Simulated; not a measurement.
Neutral meitnerium, 109 electrons, occupied as [Rn] 5f14 6d7 7s2 (a chosen configuration; the ground configuration is not known). Method: scalar-relativistic Kohn-Sham, LDA (Slater exchange, VWN5 correlation), spin-polarised, spherical densities, finite nucleus; open shells are filled with parallel spins first (spin-orbit coupling, left out, can overturn this in heavy ions); Fermi nuclear charge, rms radius 6.02 fm (estimated from 0.836 A^(1/3) + 0.57 fm); hard spherical wall at 2 bohr; computed with a radial shooting solver on a logarithmic mesh with Libxc functionals.

Normalised radial functions P(r) = r R(r), r in bohr:

| r | 7s up |
|---|---|
| 0.001529 | 0.1511 |
| 0.001738 | 0.1578 |
| 0.001992 | 0.1643 |
| 0.002263 | 0.1695 |
| 0.002593 | 0.1736 |
| 0.002971 | 0.1760 |
| 0.003377 | 0.1761 |
| 0.003869 | 0.1735 |
| 0.004432 | 0.1674 |
| 0.005037 | 0.1579 |
| 0.005771 | 0.1431 |
| 0.006559 | 0.1244 |
| 0.007515 | 0.0988 |
| 0.00861 | 0.0671 |
| 0.009786 | 0.0317 |
| 0.01121 | -0.0112 |
| 0.01274 | -0.0555 |
| 0.0146 | -0.1049 |
| 0.01673 | -0.1535 |
| 0.01901 | -0.1950 |
| 0.02178 | -0.2296 |
| 0.02495 | -0.2487 |
| 0.02836 | -0.2471 |
| 0.03249 | -0.2197 |
| 0.03693 | -0.1669 |
| 0.0423 | -0.0828 |
| 0.04847 | 0.0246 |
| 0.05509 | 0.1356 |
| 0.06311 | 0.2458 |
| 0.07231 | 0.3245 |
| 0.08218 | 0.3474 |
| 0.09415 | 0.2995 |
| 0.107 | 0.1819 |
| 0.1226 | -0.0050 |
| 0.1405 | -0.2166 |
| 0.1596 | -0.3852 |
| 0.1829 | -0.4706 |
| 0.2079 | -0.4205 |
| 0.2382 | -0.2202 |
| 0.2728 | 0.0873 |
| 0.3101 | 0.3894 |
| 0.3553 | 0.6096 |
| 0.407 | 0.6256 |
| 0.4626 | 0.4183 |
| 0.53 | 0.0097 |
| 0.6024 | -0.4360 |
| 0.6901 | -0.8100 |
| 0.7907 | -0.9312 |
| 0.8987 | -0.7429 |
| 1.03 | -0.2480 |
| 1.18 | 0.4121 |
| 1.341 | 0.9707 |
| 1.536 | 1.2175 |
| 1.746 | 0.9047 |
| 2 | 0.0000 |

7s up: eigenvalue 128.88 eV, 6 radial nodes at r = 0.0108, 0.0471, 0.122, 0.263, 0.532, 1.09 bohr, <r> = 1.26 bohr, 90 % of the charge inside 1.72 bohr.

The run behind this needed 0.43 s on one thread (processor not recorded).
